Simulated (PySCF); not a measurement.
CF3, charge +1, singlet, at a GFN2-xTB geometry (a state made from the parent by changing its charge), with bond 1-2 at 3.0 times its length; HF/6-31G* run with PySCF.

Input for PySCF:
```python
from pyscf import gto, scf

mol = gto.M(
    atom='''
F    -1.826392    3.229979    0.092610
C    -0.000000    0.000000    0.000000
F    -0.628327   -1.064923   -0.043900
F     1.237124   -0.011736    0.013030
''',
    basis='6-31g*',
    charge=1,
    spin=0,
    verbose=4,
)

mf = scf.RHF(mol)
mf.kernel()
mo_i, mo_e, stable_i, stable_e = mf.stability(internal=True, external=True, return_status=True, nroots=6, tol=1e-6)
print('internally stable:', stable_i, ' externally stable:', stable_e)
if not stable_e:
    umf = mf.to_uhf() if not hasattr(mf, 'xc') else mf.to_uks()
    umf.scf_summary = {}
    umf.kernel(umf.make_rdm1(mo_e, umf.mo_occ))
mf.analyze()
```

Task: What does PySCF print? Leave out banner, timings and long lists.

Result: 
```
PySCF version 2.14.0

[INPUT] verbose = 4
[INPUT] num. atoms = 4
[INPUT] num. electrons = 32
[INPUT] charge = 1
[INPUT] spin (= nelec alpha-beta = 2S) = 0
[INPUT] symmetry False subgroup None
[INPUT] Mole.unit = angstrom
[INPUT] Symbol           X                Y                Z      unit          X                Y                Z       unit  Magmom
[...]
nuclear repulsion = 93.1096952819124
number of shells = 24
number of NR pGTOs = 108
number of NR cGTOs = 56
basis = 6-31g*
ecp = {}

******** <class 'pyscf.scf.hf.RHF'> ********
method = RHF
initial guess = minao
damping factor = 0
level_shift factor = 0
DIIS = <class 'pyscf.scf.diis.CDIIS'>
diis_start_cycle = 1
diis_space = 8
diis_damp = 0
SCF conv_tol = 1e-09
SCF conv_tol_grad = None
SCF max_cycles = 50
direct_scf = True
direct_scf_tol = 1e-13
Set gradient conv threshold to 3.16228e-05
Initial guess from minao.
init E= -336.170615414563
cycle= 1 E= -334.686348602298  delta_E= 1.48  |g|= 1.27  |ddm|= 1.87
cycle= 2 E= -320.984722228171  delta_E= 13.7  |g|= 3.81  |ddm|= 7.97
cycle= 3 E= -334.836191772412  delta_E= -13.9  |g|= 1.11  |ddm|=  7.9
cycle= 4 E= -334.916201109534  delta_E= -0.08  |g|= 0.835  |ddm|= 0.185
cycle= 5 E= -330.479572243071  delta_E= 4.44  |g|= 2.74  |ddm|= 3.34
cycle= 6 E= -330.635103922184  delta_E= -0.156  |g|= 2.59  |ddm|= 0.155
cycle= 7 E= -330.655592619677  delta_E= -0.0205  |g|= 2.58  |ddm|= 0.0272
cycle= 8 E= -330.649148167219  delta_E= 0.00644  |g|= 2.59  |ddm|= 0.00767

cycle= 9 E= -335.005469575665  delta_E= -4.36  |g|= 1.21  |ddm|= 2.33
cycle= 10 E= -335.122121320974  delta_E= -0.117  |g|= 0.916  |ddm|= 0.207
cycle= 11 E= -335.269618447368  delta_E= -0.147  |g|= 0.205  |ddm|= 0.501
cycle= 12 E= -334.648537781119  delta_E= 0.621  |g|= 1.45  |ddm|= 2.43
cycle= 13 E= -334.638847528084  delta_E= 0.00969  |g|= 1.47  |ddm|= 0.0131
cycle= 14 E= -335.268172448665  delta_E= -0.629  |g|= 0.23  |ddm|= 2.45
cycle= 15 E= -334.637146669623  delta_E= 0.631  |g|= 1.48  |ddm|= 2.45
cycle= 16 E= -334.578837789223  delta_E= 0.0583  |g|= 1.58  |ddm|= 0.0738
cycle= 17 E= -334.53985481021  delta_E= 0.039  |g|= 1.64  |ddm|= 0.0444
cycle= 18 E= -334.615978931921  delta_E= -0.0761  |g|= 1.52  |ddm|= 0.0907
cycle= 19 E= -335.253400571566  delta_E= -0.637  |g|= 0.363  |ddm|= 2.45
cycle= 20 E= -334.66352524457  delta_E= 0.59  |g|= 1.43  |ddm|= 2.45
cycle= 21 E= -334.693435314823  delta_E= -0.0299  |g|= 1.37  |ddm|= 0.042
cycle= 22 E= -334.69686613361  delta_E= -0.00343  |g|= 1.37  |ddm|= 0.0351
cycle= 23 E= -335.211283998209  delta_E= -0.514  |g|= 0.599  |ddm|= 2.43
cycle= 24 E= -334.614119316433  delta_E= 0.597  |g|= 1.52  |ddm|= 2.44
cycle= 25 E= -334.619493904473  delta_E= -0.00537  |g|= 1.51  |ddm|= 0.00833
cycle= 26 E= -334.645947326724  delta_E= -0.0265  |g|= 1.46  |ddm|= 0.0333
cycle= 27 E= -334.647729696494  delta_E= -0.00178  |g|= 1.46  |ddm|= 0.00854
cycle= 28 E= -335.106903509425  delta_E= -0.459  |g|= 0.965  |ddm|= 2.44
cycle= 29 E= -334.719164501525  delta_E= 0.388  |g|= 1.36  |ddm|= 2.42
cycle= 30 E= -334.694258333643  delta_E= 0.0249  |g|=  1.4  |ddm|= 0.0624
cycle= 31 E= -334.613139103658  delta_E= 0.0811  |g|= 1.53  |ddm|= 0.117
cycle= 32 E= -335.04823402925  delta_E= -0.435  |g|= 1.12  |ddm|= 2.46
cycle= 33 E= -335.030100266647  delta_E= 0.0181  |g|= 1.16  |ddm|= 0.033
cycle= 34 E= -335.151264726525  delta_E= -0.121  |g|= 0.835  |ddm|= 0.262
cycle= 35 E= -335.187240720301  delta_E= -0.036  |g|= 0.77  |ddm|= 0.362
cycle= 36 E= -335.332299110804  delta_E= -0.145  |g|= 0.197  |ddm|= 0.635
cycle= 37 E= -335.335337105019  delta_E= -0.00304  |g|= 0.293  |ddm|= 0.669
cycle= 38 E= -335.341769964684  delta_E= -0.00643  |g|= 0.236  |ddm|= 0.0514
cycle= 39 E= -335.352277848463  delta_E= -0.0105  |g|= 0.0845  |ddm|= 0.133
cycle= 40 E= -335.353684883133  delta_E= -0.00141  |g|= 0.0182  |ddm|= 0.0567
cycle= 41 E= -335.353751522601  delta_E= -6.66e-05  |g|= 0.00977  |ddm|= 0.00806
cycle= 42 E= -335.353719131222  delta_E= 3.24e-05  |g|= 0.0109  |ddm|= 0.00522
[...]
SCF not converged.
SCF energy = -335.353080405805
rhf_internal: lowest eigs of H = [0.00835799 0.00972157 0.80618764 1.1057811  1.10963905 1.11936972]
<class 'pyscf.scf.hf.RHF'> wavefunction is stable in the internal stability analysis
rhf_real2complex: lowest eigs of H = [-0.06700503 -0.06631788 -0.00493382  0.14493458  0.26961818  0.27459842]
<class 'pyscf.scf.hf.RHF'> wavefunction has an real -> complex instability
rhf_external: lowest eigs of H = [-0.52855691 -0.14653229 -0.14613282  0.04928088  0.24763519  0.25369365]
<class 'pyscf.scf.hf.RHF'> wavefunction has an RHF/RKS -> UHF/UKS instability
internally stable: True  externally stable: False

******** <class 'pyscf.scf.uhf.UHF'> ********
method = UHF
initial guess = minao
damping factor = 0
level_shift factor = 0
DIIS = <class 'pyscf.scf.diis.CDIIS'>
diis_start_cycle = 1
diis_space = 8
diis_damp = 0
SCF conv_tol = 1e-09
SCF conv_tol_grad = None
SCF max_cycles = 50
direct_scf = True
direct_scf_tol = 1e-13
number electrons alpha = 16  beta = 16
Set gradient conv threshold to 3.16228e-05
init E= -335.334987641036
cycle= 1 E= -335.428232923476  delta_E= -0.0932  |g|= 0.449  |ddm|= 0.727
cycle= 2 E= -335.608346746176  delta_E= -0.18  |g|= 0.214  |ddm|= 0.534
cycle= 3 E= -335.639958171228  delta_E= -0.0316  |g|= 0.0659  |ddm|= 0.196
cycle= 4 E= -335.644502530295  delta_E= -0.00454  |g|= 0.0176  |ddm|= 0.101
cycle= 5 E= -335.644707477604  delta_E= -0.000205  |g|= 0.00942  |ddm|= 0.019
cycle= 6 E= -335.644762632231  delta_E= -5.52e-05  |g|= 0.00356  |ddm|= 0.00818
cycle= 7 E= -335.644783089953  delta_E= -2.05e-05  |g|= 0.00165  |ddm|= 0.0061
cycle= 8 E= -335.644788595407  delta_E= -5.51e-06  |g|= 0.000791  |ddm|= 0.00323
cycle= 9 E= -335.644790265635  delta_E= -1.67e-06  |g|= 0.0005  |ddm|= 0.0017
cycle= 10 E= -335.644791119943  delta_E= -8.54e-07  |g|= 0.000464  |ddm|= 0.000953
cycle= 11 E= -335.644791869358  delta_E= -7.49e-07  |g|= 0.000458  |ddm|= 0.000828
cycle= 12 E= -335.644793250888  delta_E= -1.38e-06  |g|= 0.000454  |ddm|= 0.00154
cycle= 13 E= -335.644796587846  delta_E= -3.34e-06  |g|= 0.000445  |ddm|= 0.00377
cycle= 14 E= -335.64481097411  delta_E= -1.44e-05  |g|= 0.000413  |ddm|= 0.0174
cycle= 15 E= -335.644822296943  delta_E= -1.13e-05  |g|= 0.000392  |ddm|= 0.0153
cycle= 16 E= -335.644833339585  delta_E= -1.1e-05  |g|= 0.00032  |ddm|= 0.017
cycle= 17 E= -335.644860826459  delta_E= -2.75e-05  |g|= 0.00278  |ddm|= 0.0854
cycle= 18 E= -335.644860492171  delta_E= 3.34e-07  |g|= 0.00298  |ddm|= 0.00169
cycle= 19 E= -335.644861090314  delta_E= -5.98e-07  |g|= 0.0028  |ddm|= 0.00104
cycle= 20 E= -335.644863083295  delta_E= -1.99e-06  |g|= 0.00191  |ddm|= 0.000952
cycle= 21 E= -335.644865296902  delta_E= -2.21e-06  |g|= 0.000846  |ddm|= 0.0129
cycle= 22 E= -335.64486569873  delta_E= -4.02e-07  |g|= 6.33e-05  |ddm|= 0.00419
cycle= 23 E= -335.64486570298  delta_E= -4.25e-09  |g|= 4.45e-05  |ddm|= 0.000956
cycle= 24 E= -335.644865703926  delta_E= -9.46e-10  |g|= 3.53e-06  |ddm|= 5.77e-05
Extra cycle  E= -335.644865703934  delta_E= -7.5e-12  |g|= 1.54e-06  |ddm|= 2.56e-06
converged SCF energy = -335.644865703934  <S^2> = 1.0085101  2S+1 = 2.2436667
**** SCF Summaries ****
Total Energy =                        -335.353080405804576
Nuclear Repulsion Energy =              93.109695281912437
One-electron Energy =                 -642.829605160784922
Two-electron Energy =                  214.366829473067924
Two-electron Coulomb Energy =          249.028974464798353
DFT Exchange-Correlation Energy =      -34.662144991730429
**** MO energy ****
[...]
 ** Mulliken pop on meta-lowdin orthogonal AOs  **
 ** Mulliken pop  **
 ** Mulliken atomic charges  **
charge of    0F =      0.36969
charge of    1C =      0.78015
charge of    2F =     -0.07483
charge of    3F =     -0.07501

WARN: System has nonzero charge 1; the dipole moment is origin-dependent.
Location of origin: [0. 0. 0.]

Dipole moment(X, Y, Z, Debye): -2.78959,  4.89925,  0.14026
```

Convergence was not reached.
